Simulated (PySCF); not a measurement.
Simulated absorption spectrum

C6H8AsF3.
Structure used (PBE0-D3(BJ)/def2-SVP), in Å, numbered top down from 1:
```xyz
18
C6H8AsF3 angstrom
F      3.3718    0.4519    0.7354
C      3.0482    0.0241   -0.4643
F      4.1042   -0.2287   -1.1945
C      1.7860   -0.1216   -0.8737
F      1.5858   -0.5807   -2.1163
C      0.5778    0.1798   -0.0798
C     -0.4220   -0.9751    0.0139
C     -1.7435   -0.4168    0.5209
C     -2.1486    0.7725   -0.3509
As    -0.4686    1.7455   -0.8139
H      0.8980    0.4892    0.9262
H     -0.0354   -1.7746    0.6681
H     -0.5570   -1.4129   -0.9893
H     -2.5289   -1.1899    0.5354
H     -1.6153   -0.0826    1.5653
H     -2.6338    0.4448   -1.2814
H     -2.8402    1.4524    0.1665
H     -0.3985    1.2291   -2.2476
```

Method: TDDFT B3LYP/def2-SVPD, vertical, gas phase, core orbitals frozen in the response (PySCF). The B3LYP/def2-SVPD calculation is non-relativistic and has no spin–orbit coupling, an omission that weighs most on arsenic.

Broadening: Gaussians 0.3 eV wide at half height, area fixed by f = 4.319×10⁻⁹ ∫ε dν̃. The width is an assumption, not a result. The curve ends short of the highest state used, and states not computed would add to its high-energy end.

```json
{"E (eV)": "5.20", "ε (L mol⁻¹ cm⁻¹)": "11"}
{"E (eV)": "5.25", "ε (L mol⁻¹ cm⁻¹)": "42"}
{"E (eV)": "5.31", "ε (L mol⁻¹ cm⁻¹)": "166"}
{"E (eV)": "5.36", "ε (L mol⁻¹ cm⁻¹)": "441"}
{"E (eV)": "5.42", "ε (L mol⁻¹ cm⁻¹)": "1166"}
{"E (eV)": "5.47", "ε (L mol⁻¹ cm⁻¹)": "2223"}
{"E (eV)": "5.52", "ε (L mol⁻¹ cm⁻¹)": "3655"}
{"E (eV)": "5.58", "ε (L mol⁻¹ cm⁻¹)": "5495"}
{"E (eV)": "5.63", "ε (L mol⁻¹ cm⁻¹)": "6666"}
{"E (eV)": "5.68", "ε (L mol⁻¹ cm⁻¹)": "7204"}
{"E (eV)": "5.74", "ε (L mol⁻¹ cm⁻¹)": "7069"}
{"E (eV)": "5.79", "ε (L mol⁻¹ cm⁻¹)": "6648"}
{"E (eV)": "5.85", "ε (L mol⁻¹ cm⁻¹)": "6269"}
{"E (eV)": "5.90", "ε (L mol⁻¹ cm⁻¹)": "6394"}
{"E (eV)": "5.95", "ε (L mol⁻¹ cm⁻¹)": "7293"}
{"E (eV)": "6.01", "ε (L mol⁻¹ cm⁻¹)": "9940"}
{"E (eV)": "6.06", "ε (L mol⁻¹ cm⁻¹)": "13520"}
{"E (eV)": "6.11", "ε (L mol⁻¹ cm⁻¹)": "17613"}
{"E (eV)": "6.17", "ε (L mol⁻¹ cm⁻¹)": "21278"}
{"E (eV)": "6.22", "ε (L mol⁻¹ cm⁻¹)": "21866"}
{"E (eV)": "6.27", "ε (L mol⁻¹ cm⁻¹)": "19942"}
{"E (eV)": "6.33", "ε (L mol⁻¹ cm⁻¹)": "15519"}
{"E (eV)": "6.38", "ε (L mol⁻¹ cm⁻¹)": "11512"}
{"E (eV)": "6.44", "ε (L mol⁻¹ cm⁻¹)": "7563"}
```

(1) Locate the maxima and give the states behind the curve.

(2) On this curve, what absorbance would a 10⁻⁵ mol/L sample give at 193 nm over a 1 cm path?

(3) Coming from long wavelengths, where does ε first pass 100 L mol⁻¹ cm⁻¹?

(4) Does any computed singlet lie in the visible range?

Results:

(1) 218 nm (5.70 eV), ε about 7200, made up of S1 (76%) and S3 (15%); 200 nm (6.21 eV), ε about 22000, made up of S4 (79%) and S5 (17%) (ε in L mol⁻¹ cm⁻¹; maxima over ε = 5, shares over 10%). The states used: S1 5.65 eV (f 0.065); S2 5.74 eV (f 0.0075); S3 5.90 eV (f 0.042); S4 6.19 eV (f 0.195); S5 6.27 eV (f 0.048); S6 6.42 eV (f 0.031); S7 6.56 eV (f 0.0091); S8 6.87 eV (f 0.013); S9 6.91 eV (f 0.104); S10 7.04 eV (f 0.022).

(2) 193 nm is 6.424 eV, where ε is about 8500 L mol⁻¹ cm⁻¹, so A = ε c l ≈ 0.085 (Beer–Lambert, with the gas-phase spectrum and the assumed width).

(3) At about 234 nm (5.29 eV), 0.36 eV below S1.

(4) No computed singlet lies in the visible range (380 to 750 nm); the lowest, at 219 nm, stands 2.39 eV above its violet end (3.26 eV).

The vertical ionisation energy (ΔSCF) is 8.61 eV, 1.57 eV above S10.

One conformer stands for the species.

Run time: the TDDFT B3LYP/def2-SVPD run behind this (18 atoms in its input) took 4.5 min of wall time on one thread (processor not recorded).
